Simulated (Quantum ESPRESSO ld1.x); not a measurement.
All-electron atom: U46+ in [Kr] 4d10. Calculated with ld1.x of Quantum ESPRESSO 7.5: scalar-relativistic Kohn-Sham, LDA (Slater exchange, Perdew-Zunger correlation), spin-polarised, spherical densities, point nucleus.

Normalised radial functions P(r) = r R(r), r in bohr:

```
   r/bohr * 3d, o 4s, + 4p (the largest magnitude, 2.79, reaches the edge; | marks zero, & curves that meet)
 0.002026                             &    o
 0.002575                             *+   o
 0.003274                             *+    o
 0.004162                             *+    o
 0.005291                             * +   o
 0.006726                             * +   o
  0.00855                             *  + o
  0.01087                             |*  &
  0.01382                             |&    +
  0.01757                           o | *    +
  0.02233                        o    |  *    +
  0.02816                     o       |    *   +
   0.0358                    o        |       &
  0.04551                     o       |     +     *
  0.05786                          o  |+               *
  0.07355                        +    |   o                 *
   0.0935                  +          |          o              *
   0.1189                 +           |            o             *
   0.1511                      +      |     o                 *
   0.1921                      o      |   +             *
   0.2442           o                 |         *     +
    0.308        o                    |    *              +
   0.3915              o              |*               +
   0.4977                      o      *        +
   0.6327                           o *  +
   0.8043                             &+
    1.022                             &
```

3d: eigenvalue -5667.7 eV, 0 radial nodes, <r> = 0.137 bohr, 90 % of the charge inside 0.211 bohr. 4s: eigenvalue -3276.9 eV, 3 radial nodes at r = 0.0154, 0.0641, 0.171 bohr, <r> = 0.302 bohr, 90 % of the charge inside 0.428 bohr. 4p: eigenvalue -2912.3 eV, 2 radial nodes at r = 0.0603, 0.177 bohr, <r> = 0.318 bohr, 90 % of the charge inside 0.455 bohr.

Run time: the run behind this took 0.86 s on one thread (processor not recorded).
